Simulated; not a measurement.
Coupled-cluster diagnostics for Ga(NH2tBu)Cl3 (C4H11Cl3GaN).

Geometry of the singlet (PBE-D4/def2-SVP):

Cartesian coordinates in Å:
```
Ga -2.347 -0.463 1.083
N -0.669 -0.783 -0.122
C 0.549 0.104 -0.257
C 1.511 -0.569 -1.249
C 0.094 1.468 -0.786
C 1.201 0.236 1.124
H -0.371 -1.729 0.168
H -1.093 -0.927 -1.055
H 1.833 -1.567 -0.887
H 2.421 0.049 -1.380
H 1.042 -0.692 -2.247
H -0.410 1.373 -1.770
H -0.616 1.958 -0.093
H 0.974 2.127 -0.919
H 0.518 0.709 1.854
H 1.492 -0.755 1.530
H 2.118 0.852 1.044
Cl -3.347 -2.294 0.412
Cl -3.264 1.396 0.408
Cl -1.635 -0.495 3.142
```

Correlated methods freeze 29 core orbitals; core or outer-core shells of Ga are correlated, in sets that lack core-valence functions.

(1) Estimate the CCSD(T) correlation energy, the shares of MP2 and (T), T1 and the reference's ⟨S²⟩ for: charge 0, singlet, own geometry in def2-TZVP; and the rough time on 2 threads of AMD EPYC 7R13 on a shared host and a share (18 GiB) of an NVIDIA H100 80GB HBM3.

## Answers

(1) 
```tsv
state	basis	correlation (eV)	MP2 share (%)	(T) share (%)	T1	⟨S²⟩ (pure)	wall time
charge 0, singlet, own geometry	def2-TZVP	-50.328	90.9	4.0	0.010	0.00 (0.00)	35 s
```
Customary marks for T1 are 0.02 (closed shells), 0.045 (open shells) and about 0.05 (3d metals). T1 stays under 0.02 throughout.
